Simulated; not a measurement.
Species: neutral flerovium. Configuration: [Rn] 5f14 6d9.5 7s2 7p2.5 (fractional occupations, a model configuration). All-electron calculation, Dirac Kohn-Sham, BP86, spin-unpolarised, spherical densities, finite nucleus; open shells fill j = l - 1/2 first; Fermi nuclear charge, rms radius 6.1 fm (estimated from 0.836 A^(1/3) + 0.57 fm). Program: a radial shooting solver on a logarithmic mesh with Libxc functionals.

Spin-orbit splittings of the eigenvalues, e(l+1/2) - e(l-1/2), with zeta = 2 splitting/(2l+1) and mean radii in bohr:

shell  occ.  splitting (eV)  zeta (eV)  <r> j=l-1/2  <r> j=l+1/2
2p        6           12020       8011      0.02991      0.04369
3p        6            2914       1943      0.09523       0.1198
3d       10           485.9      194.4       0.1020       0.1085
4p        6           834.8      556.5       0.2170       0.2615
4d       10           132.1      52.82       0.2527       0.2643
4f       14           39.08      11.16       0.2434       0.2488
5p        6           242.0      161.3       0.4436       0.5302
5d       10           33.81      13.53       0.5583       0.5836
5f       14           7.373      2.107       0.6665       0.6822
6p        6           52.70      35.13       0.9393        1.165
6d      9.5           4.364      1.746        1.482        1.596
7p      2.5           4.026      2.684        2.715        4.032

Run time: the calculation behind this needed 0.27 s (wall time) on one thread (processor not recorded).
